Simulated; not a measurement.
The numbers below are computed, except where a source is named.
The nuclear charge of neutral nobelium is varied continuously with 102 electrons held in [Rn] 5f14 7s2. Code: a radial shooting solver on a logarithmic mesh with Libxc functionals. Model: Dirac Kohn-Sham, PBE, spin-unpolarised, spherical densities, point nucleus. By the Hellmann-Feynman theorem dE/dZ = E(electron-nucleus)/Z, the electronic potential at the nucleus.

| Z | E (hartree) | E(electron-nucleus)/Z (hartree) | HOMO | e(HOMO) (eV) | <r> HOMO (bohr) |
|---|---|---|---|---|---|
| 101.75 | -36571.7704 | -958.786 | 5f7/2 | -1.726 | 1.115 |
| 102 | -36812.0660 | -963.582 | 7s1/2 | -4.150 | 3.759 |
| 102.25 | -37053.5633 | -968.401 | 7s1/2 | -5.810 | 3.576 |
| 102.5 | -37296.2685 | -973.244 | 7s1/2 | -7.591 | 3.424 |
| 102.75 | -37540.1877 | -978.114 | 7s1/2 | -9.482 | 3.293 |
| 103 | -37785.3277 | -983.011 | 7s1/2 | -11.473 | 3.179 |

The central difference of E at Z = 102 is -963.586 hartree, to compare with the third column; the second derivative is -19.2 hartree.

Time and hardware: 6 timed runs behind this needed 0.3 to 0.59 s of wall time each (median 0.31 s), on one thread (processor not recorded).
